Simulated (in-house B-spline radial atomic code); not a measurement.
Atomic self-consistent-field run: the dubnium ion Db²⁺. Level of theory: Dirac-Kohn-Sham PW91, spherical fractional occupations, Fermi nucleus of rms radius 5.95995 fm; calculated with a radial B-spline atomic code at the basis-set limit.

Command:
```bash
python run_scf.py task.json out
```
Settings (nuclear radius in fm, mass in u):
```
Z                105
configuration    [Rn] 5f14 6d2 7s1
hamiltonian      dirac
method           pw91,pw91
spin_polarised   False
nucleus          fermi
rms_radius       5.95995
atomic_mass      268.12567
speed_of_light   137.035999084
```

Output (hartree, bohr):
```
 radial grid: 80 intervals, B-splines of order 8, outer radius 60 bohr

 iter        energy (Eh)    residual
    1      -39716.520236    2.74e+00
    2      -39720.097575    3.45e-01
    3      -39721.072217    9.56e-02
    4      -39721.149433    4.26e-02
    5      -39721.146325    1.88e-02
    6      -39721.150885    1.33e-02
    7      -39721.156300    1.89e-03
    8      -39721.156407    5.93e-05
    9      -39721.156407    4.89e-06
   10      -39721.156407    1.30e-07

 total energy                    -39721.15641
 kinetic                           53125.4329
 electron-nucleus                -106638.5638
 Hartree                           14411.5134
 exchange-correlation               -619.5389

 first-order corrections (not in the total)
   Gaunt                            68.9730
   retardation                      -7.1169
   frequency dependence             -1.8811
   self-energy                      62.2278
   Uehling                         -19.5264
   Wichmann-Kroll                    1.1814
   recoil                            0.0422

 orbital      occ     eigenvalue          <r>       <r^2>       <1/r>     <1/r^3>     <1/r^2>       r_max    small
 1s1/2      2.000     -5920.4251    0.0110627 0.000175877     159.132           -     78270.7     0.00622  1.75e-01
 2s1/2      2.000     -1166.9944    0.0454719  0.00252805     41.6814           -     14298.2     0.03911  4.24e-02
 2p1/2      2.000     -1133.2204    0.0359171  0.00167322     41.9114           -      4927.2     0.02654  4.28e-02
 2p3/2      4.000      -854.9159    0.0480936  0.00282441     26.6134     57784.2      978.96     0.03734  3.39e-02
 3s1/2      2.000      -307.0581     0.119478   0.0165211     14.8523           -     3467.11      0.1115  1.48e-02
 3p1/2      2.000      -290.9557     0.111107   0.0145712     14.8187           -     1258.59      0.1021  1.49e-02
 3p3/2      4.000      -224.6703     0.132824   0.0205573      10.746     15217.8     254.216      0.1232  1.22e-02
 3d3/2      4.000      -199.4011     0.113615   0.0151609     10.6496     2743.75     144.071     0.09369  1.21e-02
 3d5/2      6.000      -187.2011     0.119727   0.0167081     9.96135     1928.97     122.122     0.09903  1.15e-02
 4s1/2      2.000       -84.6271     0.256982   0.0747735     6.35751           -     993.043       0.247  5.65e-03
 4p1/2      2.000       -76.9517     0.253114   0.0731661     6.26288           -     358.781      0.2417  5.57e-03
 4p3/2      4.000       -58.5686     0.293678   0.0980181     4.87276     4316.57     73.9719      0.2809  4.54e-03
 4d3/2      4.000       -46.5293     0.286132    0.094308     4.70304     751.461     40.6762      0.2671  4.32e-03
 4d5/2      6.000       -43.3719     0.297399    0.101647     4.45903     511.047      34.592      0.2777  4.09e-03
 5s1/2      2.000       -20.7537     0.516179    0.298237     2.91133           -     285.663      0.4976  2.04e-03
 5p1/2      2.000       -17.4679     0.528353    0.313884     2.80321           -     99.7259       0.505  1.93e-03
 5p3/2      4.000       -12.4975     0.611876    0.420475     2.26363     1158.05     20.7002      0.5814  1.53e-03
 4f5/2      6.000       -27.5156     0.278117    0.089593     4.23299     135.599     21.5388      0.2295  3.74e-03
 4f7/2      8.000       -26.6139     0.283435   0.0928972     4.14164     124.324     20.5101       0.234  3.65e-03
 5d3/2      4.000        -7.6997     0.659765    0.494205     2.04865     176.515     10.3406      0.6089  1.30e-03
 5d5/2      6.000        -6.9756     0.687118    0.535982     1.94786     117.324     8.75051      0.6319  1.21e-03
 6s1/2      2.000        -3.7007      1.11278     1.38272     1.22931           -     60.8308       1.025  5.23e-04
 6p1/2      2.000        -2.6550      1.21758     1.66478     1.10882           -     18.5506       1.096  4.34e-04
 6p3/2      4.000        -1.8153      1.47662     2.45119    0.877145     180.336     3.51733       1.307  2.93e-04
 5f5/2      6.000        -1.5614     0.886506    0.936737     1.48673     19.3395     3.78414      0.7157  7.47e-04
 5f7/2      8.000        -1.4386     0.912545    0.995322     1.44344     17.2174     3.53948      0.7308  7.11e-04
 6d3/2      0.800        -0.7216      2.09193     5.04714    0.608434     13.9954     1.02841       1.701  1.38e-04
 6d5/2      1.200        -0.6665      2.22003     5.68324    0.570142     8.72309      0.8406       1.803  1.21e-04
 7s1/2      1.000        -0.7609      2.76546     8.53295    0.458702           -     8.38062       2.474  8.40e-05
```

Cost of the run: 4.5 s on 1 thread of Intel(R) Xeon(R) Platinum 8259CL CPU @ 2.50GHz, on a shared host.

For the Dirac Hamiltonian the kinetic term is c α·p + (β - 1)c².
